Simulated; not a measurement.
Polarisabilities and homonuclear dispersion coefficients (atomic units). Calculated with a radial shooting solver on a logarithmic mesh with Libxc functionals: scalar-relativistic Kohn-Sham, exchange-only LDA, spin-polarised, spherical densities, finite nucleus; open shells are filled with parallel spins first (spin-orbit coupling, left out, can overturn this in heavy ions); Fermi nuclear charge, rms radius of each element as measured or else 0.836 A^(1/3) + 0.57 fm. Response by self-consistent Sternheimer equations with the Hartree and adiabatic exchange-only LDA kernel, the relativistic mass of each level held fixed and spin-orbit coupling left out. For heavy and open-shell atoms this level of theory can miss by tens of per cent. "Uncoupled" leaves out the induced potential. Quadrupole and octupole values are given only where no p, d or f shell is open.

species      configuration  alpha1 (bohr^3)  alpha1, uncoupled  alpha2 (bohr^5)  alpha3 (bohr^7)     C6     C8  recommended alpha1
Pt       [Xe] 4f14 5d9 6s1            41.26              78.94                -                -  402.8      -            48 +/- 4
Au2+         [Xe] 4f14 5d9            9.233              15.36                -                -  61.20      -                   -
Es+          [Rn] 5f11 7s1            51.20              86.21                -                -  453.1      -                   -
Lu+          [Xe] 4f14 6s2            57.54              106.3            899.9             9393  567.4  36620                   -
Zn2+             [Ar] 3d10            3.143              4.061            11.30            42.32  8.552  108.7                   -
Sn+      [Kr] 4d10 5s2 5p1            27.70              46.64                -                -  214.8      -                   -
No2+             [Rn] 5f14            9.003              22.10            23.60            291.2  63.82  895.5                   -
Bh2+     [Rn] 5f14 6d4 7s1            20.26              34.45                -                -  176.6      -                   -
Rn+               [Hg] 6p5            23.42              39.31                -                -  241.8      -                   -

Recommended values: Schwerdtfeger and Nagle, table of static dipole polarisabilities (2023 update), measured or computed.

Timing: 9 timed runs behind this took 0.52 to 4.2 s of wall time each (median 1.8 s), on one thread (processor not recorded).
